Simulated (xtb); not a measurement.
xtb input (GFN1-xTB):

```bash
xtb mol.xyz --gfn 1 --sp --chrg 1 --uhf 0
```
mol.xyz:
```
4

C     -1.04111583     0.00436008    -0.00589786
Cl     0.55265444    -0.00231446     0.00313075
H     -1.57008623     0.95646317    -0.03558607
H     -1.57834429    -0.94327789     0.01775039
```

End of the output:

```
         :::::::::::::::::::::::::::::::::::::::::::::::::::::
         ::                     SUMMARY                     ::
         :::::::::::::::::::::::::::::::::::::::::::::::::::::
         :: total energy              -6.862193043365 Eh    ::
         :: gradient norm              0.013466457708 Eh/a0 ::
         :: HOMO-LUMO gap              2.299951489374 eV    ::
         ::.................................................::
         :: SCC energy                -6.917302379599 Eh    ::
         :: -> electrostatic           0.147388089789 Eh    ::
         :: repulsion energy           0.055754276005 Eh    ::
         :: dispersion energy         -0.000644939771 Eh    ::
         :: halogen bond corr.         0.000000000000 Eh    ::
         :: add. restraining           0.000000000000 Eh    ::
         :: total charge               1.000000000000 e     ::
         :::::::::::::::::::::::::::::::::::::::::::::::::::::

           -------------------------------------------------
          |                Property Printout                |
           -------------------------------------------------

    * Orbital Energies and Occupations

         #    Occupation            Energy/Eh            Energy/eV
      -------------------------------------------------------------
         1        2.0000           -1.2565593             -34.1927
         2        2.0000           -0.9227232             -25.1086
         3        2.0000           -0.8466373             -23.0382
         4        2.0000           -0.8243510             -22.4317
         5        2.0000           -0.7919989             -21.5514
         6        2.0000           -0.7283716             -19.8200 (HOMO)
         7                         -0.6438499             -17.5200 (LUMO)
         8                         -0.4778547             -13.0031
         9                         -0.3842315             -10.4555
        10                         -0.3835044             -10.4357
        11                         -0.3777290             -10.2785
        12                         -0.3650880              -9.9346
        13                         -0.3367003              -9.1621
        14                         -0.3351209              -9.1191
        15                         -0.0096707              -0.2632
        16                          0.1085325               2.9533
        17                          0.1165889               3.1725
      -------------------------------------------------------------
                  HL-Gap            0.0845217 Eh            2.3000 eV
             Fermi-level           -0.6861107 Eh          -18.6700 eV
Note: The following floating-point exceptions are signalling: IEEE_DENORMAL
normal termination of xtb

  Mulliken/CM5 charges         n(s)   n(p)   n(d)
     1C     0.21165  0.11570   1.150  2.638  0.000
     2Cl    0.49641  0.48848   1.924  4.582 -0.002
     3H     0.14597  0.19791   0.854  0.000  0.000
     4H     0.14597  0.19791   0.854  0.000  0.000

Wiberg/Mayer (AO) data.
largest (>0.10) Wiberg bond orders for each atom

 ---------------------------------------------------------------------------
     #   Z sym  total        # sym  WBO       # sym  WBO       # sym  WBO
 ---------------------------------------------------------------------------
     1   6 C    3.771 --     2 Cl   1.848     3 H    0.962     4 H    0.962
     2  17 Cl   1.886 --     1 C    1.848
     3   1 H    0.986 --     1 C    0.962
     4   1 H    0.986 --     1 C    0.962
 ---------------------------------------------------------------------------

Topologies differ in total number of bonds
Writing topology from bond orders to xtbtopo.mol

 dipole moment from electron density (au)
     X       Y       Z
  -0.7581   0.0032  -0.0043  total (Debye):    1.927

           -------------------------------------------------
          | TOTAL ENERGY               -6.862193043365 Eh   |
          | GRADIENT NORM               0.013466457708 Eh/α |
          | HOMO-LUMO GAP               2.299951489374 eV   |
           -------------------------------------------------

------------------------------------------------------------------------
------------------------------------------------------------------------
 total:
 SCF:
```
